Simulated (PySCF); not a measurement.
Species: C3H8FGeN.
InChI=1S/C3H8FGeN/c1-5(3-4)6-2/h5H,2-3H2,1H3/t5-/m1/s1

Torsions of this conformer, `[CH2:1]=[N:2][Ge@H:3]([CH3:4])[CH2:5][F:6]`: C1–N2–Ge3–C4 121°, N2–Ge3–C5–F6 -55°.

The closed-shell ground state was solved at several levels (PySCF, density fitting, gas phase). Isolated species at its GFN2-xTB geometry (one conformer only). Relativistic effects, spin–orbit coupling among them, are left out although an element past zinc is present.

```
                       level  basis functions  HOMO (eV)  LUMO (eV)  gap (eV)  dipole (D)
               PBE0/pcSseg-1              166      -6.67      -0.50      6.17        2.00
B3LYP/pcJ-1 (pcSseg-1 on Ge)              256      -6.44      -0.74      5.70        2.00
```

(1) Estimate the row for PBE0/def2-SVPD, a basis of 205 functions; the other rows only guide the guess.

(2) Over all these levels, which gives the widest orbital gap and which the narrowest?

(3) How far do the dipole and the HOMO energy spread over the levels?

Results:

(1) HOMO -6.73 eV, LUMO -0.62 eV, gap 6.11 eV, dipole 2.01 D.

(2) PBE0/pcSseg-1 (global hybrid, 25 % exact exchange) has the widest, 6.17 eV, and B3LYP/pcJ-1 (pcSseg-1 on Ge) (global hybrid, 20 % exact exchange) the narrowest, 5.70 eV. Functional and basis both differ between the two, so the spread mixes both effects.

(3) The dipole runs from 2.00 to 2.01 D (mean 2.00 D) and the HOMO from -6.73 to -6.44 eV.

Run times: 3 timed runs behind this (inputs of 14 atoms) took 40 s to 2.2 min of wall time each, on one thread of Arm Neoverse N1. Among them: PBE0/pcSseg-1 NMR shielding, 40 s; TDDFT PBE0/def2-SVPD, 66 s. The times give a sense of scale, and aren't a controlled comparison. The hosts were shared with other jobs.
